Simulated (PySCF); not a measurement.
## Finite-field polarisability of O⁺ (oxygen, charge +1)

[He] 2s2 2p3, high-spin 4S determinant. Computed with PySCF 2.14 in dyall-acv3z, with scalar relativity by spin-free X2C-1e. Frozen: 1s2. Energy changes in a uniform field (μhartree):

| axis | F (au) | HF | MP2 | CCSD | CCSD(T) |
| --- | --- | --- | --- | --- | --- |
| x | 0.0087 | -99.353 | -95.989 | -96.220 | -96.330 |
| x | 0.0174 | -397.441 | -384.007 | -384.927 | -385.368 |

(1) Derive α along x at CCSD(T) from the two fields.

(2) And the mean polarisability at each level?

Results:

(1) With ΔE = −αF²/2 − γF⁴/24, α = −(16 ΔE(F) − ΔE(2F))/(6F²) = 2.545 bohr³.

(2) HF 2.625, MP2 2.536, CCSD 2.542, CCSD(T) 2.545 bohr³.
